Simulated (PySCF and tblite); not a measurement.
The numbers below are computed, except where a source is named.
System: C7H11ClSi, numbered as in [CH3:1][Si:2]([CH3:3])([Cl:4])[CH:5]1[CH:6]=[CH:7][CH:8]=[CH:9]1.

Motion: shift of H on C5 from C5 to C9. GFN2-xTB gives an electronic barrier of 27.0 kcal/mol and a reaction energy of 0.1 kcal/mol.

Tunnelling of the moving H, left out here, will speed the real process. DFT energies on a tight-binding saddle of a bond shift can be off by several kcal/mol.

Q: What does PBE/pcSseg-1 + D3(BJ) give on GFN2-xTB geometries?

A: A barrier of 26.1 kcal/mol, 0.9 below the tight-binding barrier (from unrounded values), a reaction energy of 2.1 kcal/mol and, with GFN2-xTB thermal terms, ΔG‡(298 K) = 23.6 kcal/mol and k = 3.4×10⁻⁵ s⁻¹ (1 equivalent path).

Programs: tblite and PySCF.

Timing: the run behind this (20 atoms in its input) took 3.2 min on one thread of Arm Neoverse V2, with a peak memory of 0.86 GiB. The host was shared with other jobs.
